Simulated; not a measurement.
**Energy profile**

The step: C₂H₆Si (C[Si]C) + H₂S → C₂H₈SSi (C[SiH](C)S); bonds formed: Si1–H4; dative contacts that become bonds: Si1–S5; bonds broken: H4–S5 (atoms numbered as in the saddle structure below).

Si1  (-0.480, 0.679, 0.424)
C2  (1.032, 0.039, 1.372)
C3  (-1.248, -0.906, -0.280)
H4  (0.097, 1.947, -0.837)
S5  (0.973, 1.225, -1.740)
H6  (1.538, -0.793, 0.876)
H7  (1.756, 0.831, 1.575)
H8  (0.671, -0.317, 2.345)
H9  (-1.777, -1.400, 0.546)
H10  (-0.504, -1.606, -0.667)
H11  (-1.991, -0.700, -1.054)
H12  (-0.067, 1.002, -2.560)
(Å)

Electronic energies by CCSD(T) at an estimated basis limit (MP2 extrapolated from triple and quadruple zeta, plus CCSD(T) − MP2 in triple zeta), on PBE0-D4/def2-TZVP structures; C$_{2}$H$_{8}$SSi, singlet; no counterpoise correction. Computed with an electronic-structure code (basis: def2-TZVPP and def2-QZVPP); correlated methods freeze the cores. Extrapolation: Hartree–Fock as exp(−7.88 √X), correlation as X^−2.97.

Task: Give the profile in kJ/mol, counted from the separated reactants. (To be estimated.)

Result: By the calculation:
```csv
point,kJ/mol
"separated: C$_{2}$H$_{6}$Si (linked as [CH3][Si][CH3]; Si1, C2, C3, H6, H7, H8, H9, H10, H11; singlet) + H$_{2}$S (H4, S5, H12; singlet)",0.0
start structure,-36.5
saddle,-4.9
end structure,-296.6
```
The saddle lies below the separated reactants: the barrier is submerged.

T1 diagnostic: at most 0.014. The restricted Hartree–Fock reference is unstable towards an unrestricted one at one or more of these structures.

Losses and insertions of silylenes and their heavier kin drive the gas-phase chemistry of silicon and germanium vapour deposition.

For scale, one of the runs: CCSD(T)/def2-TZVPP, 258 basis functions (an equivalent command: `dft run in.yaml --threads 4`). Time: 110 s of wall clock on 4 CPU threads; the host was shared. Peak host memory: 5.6 GiB.
